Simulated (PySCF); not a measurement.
Correlation energy of Ra⁷⁵⁺ (radium, charge +75)

[Ne] 3s2 3p1, 2P determinant. All numbers are calculated (PySCF 2.14, the spin-free X2C one-electron Hamiltonian (Gaussian nucleus), in an even-tempered Gaussian basis (17 s from 25 bohr⁻², ratio 2.5; 12 p from 32 bohr⁻², ratio 2.5; 4 d from 120 bohr⁻², ratio 2.7; 4 f from 180 bohr⁻², ratio 2.7)). Frozen: 1s2; 11 electrons correlated; the 17 highest virtual orbitals of each spin left out.

| level | correlation energy (mhartree) |
| --- | --- |
| CCSD | -533.34 |
| (T) | -0.23 |
| CCSD(T) | -533.57 |

Diagnostics: T1 = 0.00016, D1 = 0.0007, largest double amplitude 0.021.

Spin-orbit coupling, absent here, splits the open shell strongly.

Cost of the coupled-cluster step: of the order of 50 core-seconds, for 11 correlated electrons.

Iterations:

```
CC2 = 0
CCSD nocc = (np.int64(6), np.int64(5)), nmo = (83, 83)
frozen orbitals [[0, 84, 85, 86, 87, 88, 89, 90, 91, 92, 93, 94, 95, 96, 97, 98, 99, 100], [0, 84, 85, 86, 87, 88, 89, 90, 91, 92, 93, 94, 95, 96, 97, 98, 99, 100]]
max_cycle = 100
direct = 0
conv_tol = 1e-08
conv_tol_normt = 1e-06
diis_space = 8
diis_start_cycle = 0
Init t2, MP2 energy = -0.524431978607407
Init E_corr(UCCSD) = -0.524431978607412
cycle = 1  E_corr(UCCSD) = -0.532236897113615  dE = -0.00780491851  norm(t1,t2) = 0.00346274
cycle = 2  E_corr(UCCSD) = -0.533203198947567  dE = -0.000966301834  norm(t1,t2) = 0.000454432
cycle = 3  E_corr(UCCSD) = -0.533343444335043  dE = -0.000140245387  norm(t1,t2) = 6.17658e-05
cycle = 4  E_corr(UCCSD) = -0.533343155537646  dE = 2.88797397e-07  norm(t1,t2) = 9.61216e-07
cycle = 5  E_corr(UCCSD) = -0.533343158179176  dE = -2.64153044e-09  norm(t1,t2) = 1.71181e-08
UCCSD converged
E(UCCSD) = -17495.6532814314  E_corr = -0.5333431581791761
UCCSD(T) correction = -0.000233850309736121
```

At this charge the one-electron X2C treatment keeps the bare 1/r₁₂, with no two-electron picture change or Breit term. The effect here is smaller than on the frozen 1s shell; and a scalar Hamiltonian misses the large spin-orbit splitting of the p shells, which matters for ns² → np² pairs.
